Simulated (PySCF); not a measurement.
Task: Give a GFN2-xTB geometry of `C#Cc1ccccc[cH+]1`. (Charge +1.)

Result: 
```xyz
16
C9H7 angstrom
C      3.6129    0.1206    0.0465
C      2.4093    0.0810    0.0287
C      1.0000    0.0343    0.0103
C      0.4221   -1.1572   -0.4640
C     -0.9142   -1.4819   -0.5884
C     -2.0392   -0.7108   -0.2816
C     -2.0883    0.5757    0.2250
C     -1.0251    1.4186    0.5617
C      0.3325    1.1834    0.4716
H      4.6651    0.1549    0.0628
H      1.1336   -1.9170   -0.7683
H     -1.1207   -2.4715   -0.9785
H     -2.9953   -1.1856   -0.4668
H     -3.0781    0.9862    0.3853
H     -1.3066    2.3910    0.9482
H      0.9842    1.9871    0.7964
```

Any rigid rotation of these coordinates is as good. Atoms count from 1 in this order. C6 (aromatic CH carbon) is planar (angles 128.4°, 116.0° and 115.5°, sum 360.0°, 0.00 Å off the plane of its three neighbours). The 9 heavy atoms lie in one plane (0.002 Å rms). C5 (aromatic CH carbon) is planar (angles 129.0°, 115.6° and 115.4°, sum 360.0°, 0.00 Å off the plane of its three neighbours). The 9 C–C bonds span 1.204 Å (C1≡C2, drawn triple) to 1.410 Å (C2–C3, drawn single), a spread of 0.206 Å.

Bonds between heavy atoms (Å): C1≡C2 1.204, C2–C3 1.410, C3–C4 1.407, C4–C5 1.381, C5–C6 1.398, C6–C7 1.384, C7–C8 1.398, C8–C9 1.381, C3–C9 1.407.

Structure optimised with GFN2-xTB, isolated species.

Point group: C2v (every atom within 0.08 Å of its image). No frequency check.

All values are computed, not measured.

Run time: the PBE0/pcSseg-1 NMR shielding run behind this (16 atoms in its input) took 27 s (wall time) on one thread of Arm Neoverse V1, with a peak memory of 0.84 GiB. The host was shared, so the time is rough.
